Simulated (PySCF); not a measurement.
An unknown is described by computed data only.

Formula: C3H5F3O.

| Quantity | Value |
| --- | --- |
| NMR, other nuclei | isotropic shieldings of nuclei other than C and H, by class: 321 (1 O), 262 (3 F) ppm [GIAO B97-2/pcSseg-2] |
| Rotational structure | rotational constants A, B, C: 4.621, 1.830, 1.761 GHz [PBE0-D3(BJ)/def2-TZVP] |
| 1H NMR | chemical shifts (computed TMS as zero) by class: 3.69 (2 H), 3.56 (3 H) ppm [GIAO B97-2/pcSseg-2] |
| 13C NMR | chemical shifts (computed TMS as zero) by class: 136.2 (1 C), 74.9 (1 C), 63.6 (1 C) ppm [GIAO B97-2/pcSseg-2] |
| Dipole | 2.18 D [B97-2/pcSseg-2] |

The electronic properties come from PySCF, for the isolated species, density fitting. Levels stand in brackets. Isolated species at its PBE0-D3(BJ)/def2-TZVP geometry (one conformer only). NMR classes are plain means over equivalent atoms (diastereotopic ones count apart unless rotation or inversion swaps them), as if these changed places fast.

Problem. Give a SMILES that accounts for the data.

Solution. Numbering: `[CH3:1][O:2][CH2:3][C:4]([F:5])([F:6])[F:7]`. Its formula, C3H5F3O, gives 0 degrees of unsaturation, so no ring and no π bond. 3 carbons fall into 3 classes; from least to most shielded: CF3 carbon [C4] (136.2 ppm), sp3 carbon bound to oxygen [C3] (74.9 ppm), methoxy carbon [C1] (63.6 ppm). Hydrogen classes from least to most shielded: 2 H on an sp3 carbon bound to oxygen, C3 (3.69 ppm, a mean of values up to 0.6 ppm apart in this geometry), 3 H on a methoxy carbon, C1 (3.56 ppm, a mean of values up to 0.9 ppm apart in this geometry). The other shieldings belong to: 321 ppm, ether oxygen [O2]; 262 ppm, fluorine of a CF3 group [F5/F6/F7]. The optimised geometry has point group C1 and is an asymmetric top. Structure: `COCC(F)(F)F` (MeOCH2CF3). Computed isomers that give other values at the same levels: `C[C@H](O)C(F)(F)F` (13C chemical shifts (computed TMS as zero) by class: 137.0 (1 C), 73.5 (1 C), 16.3 (1 C) ppm); `OCCC(F)(F)F` (13C chemical shifts (computed TMS as zero) by class: 136.5 (1 C), 62.5 (1 C), 42.9 (1 C) ppm). The assignments are read from this structure; whether some other isomer fits the data as well wasn't checked.

Conformer computed: `[CH3:1][O:2][CH2:3][C:4]([F:5])([F:6])[F:7]`: C1–O2–C3–C4 -83°, O2–C3–C4–F5 -174°.

Wall time of the runs with 12 atoms in the input: B97-2/pcSseg-2 NMR shielding (3 runs), 37 to 43 s each; PBE0-D3(BJ)/def2-TZVP geometry optimisation, 3.5 min. They ran on one thread of various AMD EPYC and Arm Neoverse processors. Each time covers all that its run computed. The hosts were shared with other jobs, which can slow a run.
